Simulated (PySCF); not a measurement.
C2H6O2Si.
Bonds: C1–C2 (double), C2–Si3, Si3–O4, Si3–O5. Hydrogens: H6, H7 on C1; H8 on C2; H9 on Si3; H10 on O4; H11 on O5.

Computed by this run: PBE0-D3(BJ)/def2-SVP geometry optimisation, gas phase in PySCF 2.14.0; density fitting, grid level 1; the optimiser is geomeTRIC in internal coordinates, started from a GFN2-xTB structure with every atom displaced at random (about 0.01 Å).

The end geometry, which sets the zero of energy:
```
atom  x, y, z in Å
C1      1.3709    0.8968   -0.1802
C2      0.8391   -0.3302   -0.1344
Si3    -0.9898   -0.5712    0.0507
O4     -1.7661    0.9008    0.1520
O5     -1.5235   -1.3545   -1.3066
H6      0.7373    1.7896   -0.1308
H7      2.4487    1.0669   -0.2811
H8      1.5067   -1.1994   -0.1972
H9     -1.3107   -1.3614    1.2828
H10    -1.9018    1.2519    1.0360
H11    -2.4703   -1.5129   -1.3615
```

Problem. These geometries come from the run, each turned onto the end geometry. Order them by energy, lowest first.
A.
```
atom  x, y, z in Å
C1      1.4321    0.8644    0.0073
C2      0.7755   -0.2412   -0.2825
Si3    -1.0471   -0.5989    0.0860
O4     -1.9527    0.7254    0.0296
O5     -1.5479   -1.5869   -1.0958
H6      0.9101    1.7280    0.4739
H7      2.4659    1.0463   -0.2253
H8      1.3611   -1.0255   -0.7579
H9     -1.1893   -1.2285    1.4244
H10    -1.7887    1.4838    0.5771
H11    -2.4787   -1.5906   -1.3071
```
B.
```
atom  x, y, z in Å
C1      1.3611    0.9028   -0.1578
C2      0.8276   -0.3230   -0.1664
Si3    -0.9942   -0.5770    0.0343
O4     -1.7567    0.8790    0.1190
O5     -1.5453   -1.3869   -1.2968
H6      0.7172    1.7911   -0.1069
H7      2.4368    1.0846   -0.2125
H8      1.4957   -1.1915   -0.2392
H9     -1.3035   -1.3323    1.2947
H10    -1.8041    1.2496    1.0026
H11    -2.4942   -1.5202   -1.3414
```
C.
```
atom  x, y, z in Å
C1      1.3549    0.9030   -0.1087
C2      0.8167   -0.3163   -0.2036
Si3    -0.9975   -0.5848    0.0365
O4     -1.7886    0.8532    0.0726
O5     -1.5498   -1.4471   -1.2600
H6      0.7257    1.7929    0.0339
H7      2.4285    1.0843   -0.1810
H8      1.4730   -1.1805   -0.3767
H9     -1.2772   -1.2993    1.3266
H10    -1.7438    1.3179    0.9095
H11    -2.5013   -1.5470   -1.3194
```
D.
```
atom  x, y, z in Å
C1      1.4121    0.8833    0.0052
C2      0.7922   -0.2700   -0.2691
Si3    -1.0149   -0.5879    0.0637
O4     -1.9570    0.7945    0.0173
O5     -1.5450   -1.5788   -1.1527
H6      0.8875    1.7347    0.4520
H7      2.4737    1.0497   -0.2200
H8      1.3823   -1.0720   -0.7315
H9     -1.1874   -1.2437    1.3962
H10    -1.8052    1.5074    0.6440
H11    -2.4980   -1.6409   -1.2754
```

Solution. B (0.018 eV), C (0.034 eV), D (0.076 eV), A (0.214 eV).

In the order of the answer:

| step | E above end (eV) | largest force (eV/Å) | rms force component (eV/Å) | rms distance from end (Å) | rms bond change (Å) | bond most changed (Å) |
| --- | --- | --- | --- | --- | --- | --- |
| 5 | 0.018 | 0.63 | 0.166 | 0.049 | 0.007 | Si3–O4 -0.022 |
| 4 | 0.034 | 0.73 | 0.192 | 0.120 | 0.009 | Si3–O4 -0.026 |
| 1 | 0.076 | 0.27 | 0.075 | 0.328 | 0.004 | C2–Si3 +0.011 |
| 0 | 0.214 | 2.21 | 0.692 | 0.352 | 0.029 | Si3–O4 -0.062 |

What follows is the cost of the whole optimisation. On one thread of an Arm Neoverse N1, no GPU, shared host with 64 logical CPUs at a one-minute load of 61, this took 56 s of wall time and 0.43 GiB of memory at its peak.
